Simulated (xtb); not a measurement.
xtb input (GFN2-xTB):

```bash
xtb mol.xyz --gfn 2 --sp --chrg 1 --uhf 0
```
mol.xyz:
```
4

Ti     0.14789685     0.00787169    -0.02023071
H     -0.14811705    -0.48549481     1.56461960
H     -1.55716139     0.55491103    -0.43645310
H     -1.54845231    -0.24259329    -0.68309084
```

End of the output:

```
         :::::::::::::::::::::::::::::::::::::::::::::::::::::
         ::                     SUMMARY                     ::
         :::::::::::::::::::::::::::::::::::::::::::::::::::::
         :: total energy              -2.486717500148 Eh    ::
         :: gradient norm              0.079818387465 Eh/a0 ::
         :: HOMO-LUMO gap              0.072555300886 eV    ::
         ::.................................................::
         :: SCC energy                -2.515544875624 Eh    ::
         :: -> isotropic ES            0.111251778262 Eh    ::
         :: -> anisotropic ES         -0.005158568175 Eh    ::
         :: -> anisotropic XC         -0.001263468785 Eh    ::
         :: -> dispersion             -0.000517021483 Eh    ::
         :: repulsion energy           0.028827375477 Eh    ::
         :: add. restraining           0.000000000000 Eh    ::
         :: total charge               1.000000000000 e     ::
         :::::::::::::::::::::::::::::::::::::::::::::::::::::

           -------------------------------------------------
          |                Property Printout                |
           -------------------------------------------------

    * Orbital Energies and Occupations

         #    Occupation            Energy/Eh            Energy/eV
      -------------------------------------------------------------
         1        2.0000           -0.8496295             -23.1196
         2        2.0000           -0.6982840             -19.0013
         3        1.6054           -0.5131033             -13.9623 (HOMO)
         4        0.3946           -0.5104370             -13.8897 (LUMO)
         5        0.0000           -0.5009808             -13.6324
         6        0.0000           -0.4987841             -13.5726
         7                         -0.4927935             -13.4096
         8                         -0.4572591             -12.4427
         9                         -0.3911527             -10.6438
        10                          0.0224720               0.6115
        11                          0.1489189               4.0523
        12                          0.3399694               9.2510
      -------------------------------------------------------------
                  HL-Gap            0.0026664 Eh            0.0726 eV
             Fermi-level           -0.5117702 Eh          -13.9260 eV
Note: The following floating-point exceptions are signalling: IEEE_DENORMAL
normal termination of xtb

     #   Z          covCN         q      C6AA      α(0)
     1  22 Ti       2.398     0.621   204.451    35.014
     2   1 H        0.861    -0.022     3.488     2.925
     3   1 H        1.348     0.200     1.089     1.629
     4   1 H        1.348     0.200     1.089     1.629

 Mol. C6AA /au·bohr⁶  :        326.307199
 Mol. C8AA /au·bohr⁸  :      28461.714940
 Mol. α(0) /au        :         41.197325

Wiberg/Mayer (AO) data.
largest (>0.10) Wiberg bond orders for each atom

 ---------------------------------------------------------------------------
     #   Z sym  total        # sym  WBO       # sym  WBO       # sym  WBO
 ---------------------------------------------------------------------------
     1  22 Ti   1.484 --     2 H    0.882     4 H    0.301     3 H    0.301
     2   1 H    0.948 --     1 Ti   0.882
     3   1 H    0.931 --     4 H    0.597     1 Ti   0.301
     4   1 H    0.931 --     3 H    0.597     1 Ti   0.301
 ---------------------------------------------------------------------------

Topologies differ in total number of bonds
Writing topology from bond orders to xtbtopo.mol

molecular dipole:
                 x           y           z       tot (Debye)
 q only:       -0.997       0.148      -0.512
   full:       -0.736       0.469      -1.544       4.508
molecular quadrupole (traceless):
                xx          xy          yy          xz          yz          zz
 q only:        3.237      -0.529      -1.646       1.883       0.006      -1.591
  q+dip:        2.898      -0.222      -1.423       0.870       0.030      -1.476
   full:        3.143      -0.119      -1.631       0.553      -0.033      -1.512

           -------------------------------------------------
          | TOTAL ENERGY               -2.486717500148 Eh   |
          | GRADIENT NORM               0.079818387465 Eh/α |
          | HOMO-LUMO GAP               0.072555300886 eV   |
           -------------------------------------------------

------------------------------------------------------------------------
------------------------------------------------------------------------
 total:
 SCF:
```

The spin state was set by rule; other spins were not relaxed.
